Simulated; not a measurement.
All-electron atom: neutral roentgenium in [Rn] 5f14 6d10 7s1 (a chosen configuration; the ground configuration is not known). All-electron calculation, non-relativistic Kohn-Sham, TPSS, spin-polarised, spherical densities, point nucleus; open shells are filled with parallel spins first (spin-orbit coupling, left out, can overturn this in heavy ions); meta-GGA in the generalised Kohn-Sham scheme; relativity is left out, which matters for an element this heavy. Program: a radial shooting solver on a logarithmic mesh with Libxc functionals. Some entries of the table are withheld. Estimate them.

orbital  occ.  eigenvalue (eV)  <1/r> (bohr^-1)  r(max) (bohr)
1s up       1        -148411.0            110.5       0.009039
1s down     1        -148411.0            110.5       0.009039
2s down     1        -26737.76            26.40        0.04865
2s up       1        -26737.76            26.40        0.04865
2p up       3        -26023.03            26.45        0.03758
2p down     3        -26023.03            26.45        0.03758
3s up       1        -7176.744            10.57         0.1300
3s down     1        -7176.742            10.57         0.1300
3p up       3        -6813.346            10.54         0.1213
3p down     3        -6813.344            10.54         0.1213
3d up       5        -6136.333            10.52        0.09388
3d down     5        -6136.333            10.52        0.09388
4s up       1        -2009.364            4.971         0.2767
4s down     1        -2009.361            4.971         0.2767
4p up       3        -1830.540            4.904         0.2721
4p down     3        -1830.537            4.904         0.2721
4d up       5        -1495.179            4.779         0.2580
4d down     5        -1495.178            4.779         0.2580
4f up       7        -1023.226            4.601         0.2118
4f down     7        -1023.224            4.601         0.2118
5s up       1        -482.1000            2.444         0.5426
5s down     1        -482.0971            2.444         0.5426
5p up       3        -404.1615            2.362         0.5511
5p down     3        -404.1573            2.362         0.5511
5d up       5        -262.8418            2.187         0.5689
5d down     5        -262.8348            2.187         0.5689
5f up       7         -82.8666            1.848         0.6068
5f down     7         -82.8554            1.848         0.6068
6s down     1         -71.7835            1.089          1.103
6s up       1         -71.7828            1.089          1.103
6p up       3         -46.7063           0.9919          1.174
6p down     3         -46.6949           0.9927          1.175
6d up       5          -8.6781           0.7276            (1)
6d down     5          -8.4911           0.7349            (2)
7s up       1          -3.8562           0.3407          2.974
7s down     0          -3.1492           0.3362          2.979

Answer. 
(1) 6d up r(max) (bohr): 1.415
(2) 6d down r(max) (bohr): 1.411

Time and hardware: the calculation behind this took 0.28 s on one thread of Intel Xeon Platinum 8375C. The host was shared with other jobs.
